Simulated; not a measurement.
Reactions of `[OH][Ge]([OH])([OH])[SiH3]`.

Program: an electronic-structure code. Geometries: PBE0-D4/def2-TZVP. ΔE: electronic, gas phase. CCSD(T)/CBS is the MP2 limit (def2-TZVPP, def2-QZVPP) plus CCSD(T) − MP2 in def2-TZVPP, frozen cores. This one scheme is used for every species. Double bonds are as drawn, so ΔE can hold a change between cis and trans. DFT in def2-TZVPP. For Ge outer-core shells are correlated without core-valence functions, which leaves a few kJ/mol of doubt a bond. Scalar relativity is left out up to krypton. Each species was taken in one conformer, which may not be the lowest.

```tsv
reaction	r2SCAN-D4 (kJ/mol)	CCSD(T)/CBS(def2) (kJ/mol)
`[OH][Ge]([OH])([OH])[SiH3]` + HCl → `[OH][Ge]([OH])([OH])[Cl]` + SiH₄	-65	-60
`[OH][Ge]([OH])([OH])[SiH3]` → `[OH][Ge][OH]` + `O[SiH3]`	30	20
`[OH][Ge]([OH])([OH])[SiH3]` + `C/C=[N]\[GeH3]` → `[OH][Ge]([OH])([SiH3])[GeH3]` + `C/C=N/O`	177	194
`[OH][Ge]([OH])([OH])[SiH3]` + H₂O → `[OH][Ge]([OH])([OH])[OH]` + SiH₄	-34	-32
`[OH][Ge]([OH])([OH])[SiH3]` → `[OH][GeH]([OH])[O][SiH3]`	-79	-85
`[OH][Ge]([OH])([OH])[SiH3]` + CH₄ → `[CH3][Ge]([OH])([OH])[OH]` + SiH₄	21	14
`[OH][Ge]([OH])([OH])[SiH3]` + H₂ → `[OH][GeH]([OH])[OH]` + SiH₄	0	-4
`[OH][Ge]([OH])([OH])[SiH3]` + CH₄ → `[CH3][Ge]([OH])([OH])[SiH3]` + H₂O	64	55
`[OH][Ge]([OH])([OH])[SiH3]` + `CO[SiH](O)F` → `CO[SiH](F)O[SiH3]` + `[OH][GeH]([OH])[OH]`	-82	-88
`[OH][Ge]([OH])([OH])[SiH3]` → `O[SiH2][O][GeH2][OH]`	-139	-145
```

Largest T1 diagnostic: 0.015, for `[OH][Ge][OH]`.

Wall-clock times of runs on species here (2 to 11 atoms): CCSD(T)/def2-QZVPP single point (5 runs), 0.15 to 12 s each on 2 threads; PBE0-D4/def2-TZVP vibrational analysis (12 runs), 0.15 s to 3.3 min each on 2 to 4 threads. They ran on various AMD EPYC, Arm Neoverse and Intel Xeon processors (where recorded). Some hosts were shared, and the program was a development build.
